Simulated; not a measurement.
Consider the ligand exchange at a Ga–C bond: `CO[CH2][GaH][ZnH]` + H–F → `[F][GaH][ZnH]` + `COC`.

Calculated with an electronic-structure code (gas phase, PBE0-D4/def2-TZVP geometries, no zero-point term in ΔE). CCSD(T)/CBS is the MP2 limit (def2-TZVPP, def2-QZVPP) plus CCSD(T) − MP2 in def2-TZVPP, frozen cores. This one scheme is used for every species. Functionals use def2-TZVPP. For Ga outer-core shells are correlated without core-valence functions, which leaves a few kJ/mol of doubt a bond. Scalar relativity is left out up to krypton. One conformer a species, not always the lowest.

| level | ΔE (kJ/mol) |
| --- | --- |
| r2SCANh-D4 | -136.3 |
| B2PLYP | -144.0 |
| HF/def2-SVP | -174.0 |
| CCSD/def2-SVP | -153.2 |

(1) What does CCSD(T)/CBS give? (Estimate.)

Largest T1 diagnostic among the species: 0.016.

## Answers

(1) Computed: -124.0 kJ/mol. The listed levels differ from it by -12.3, -20.0, -50.0, -29.2 kJ/mol.

In def2-TZVPP, CCSD(T) changes the Hartree–Fock value by +39.4 kJ/mol (the triples alone add +4.5 kJ/mol) and MP2 by +41.4 kJ/mol. The D4 term adds +12.9 kJ/mol with B3LYP and +7.2 kJ/mol with PBE0; it sums over pairs of atoms, weighted by their polarisabilities, and B3LYP, whose exchange is more repulsive, gets the larger term. At CCSD(T), def2-SVP lies −25.9 kJ/mol from the extrapolated value and def2-TZVPP −4.9 kJ/mol.

B3LYP here is the variant with VWN-RPA as its local correlation; programs differ in this.

Wall-clock times of runs on species here (2 to 9 atoms): CCSD(T)/def2-SVP single point (2 runs), 0.15 to 0.8 s each; PBE0-D4/def2-TZVP vibrational analysis (3 runs), 1.2 to 61 s each. They ran on 2 to 4 threads of Arm Neoverse V1 or Arm Neoverse V2 (where recorded). Some hosts were shared, so the times are rough. The program was a development build.
